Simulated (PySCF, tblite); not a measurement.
C4H7BrCl2Si.
Numbering: `[CH2:1]=[C:2]([CH3:3])[Si@@H:4]([Br:5])[CH:6]([Cl:7])[Cl:8]` (hydrogens: H9, H10 on C1; H11, H12, H13 on C3; H14 on Si4; H15 on C6)

Jobs on this species (15 atoms, 114 electrons) with PySCF (density fitting) and tblite. Hardware of each: an Arm Neoverse N1 with one thread, no GPU, on a shared host. The host was shared with other jobs, so the times are rough.

| level and settings | work | basis functions | SCF cycles | wall time |
| --- | --- | --- | --- | --- |
| PBE0/pcSseg-1 | shieldings, charges and field gradients | 216 | ? | ? |
| GFN2-xTB | L-BFGS relaxation | – | – | – |
| GFN2-xTB | Hessian by finite differences | – | – | – |

Problem. Fill in the missing figures.

Solution. 
- PBE0/pcSseg-1; shieldings, charges and field gradients: 86 s, 12 SCF cycles
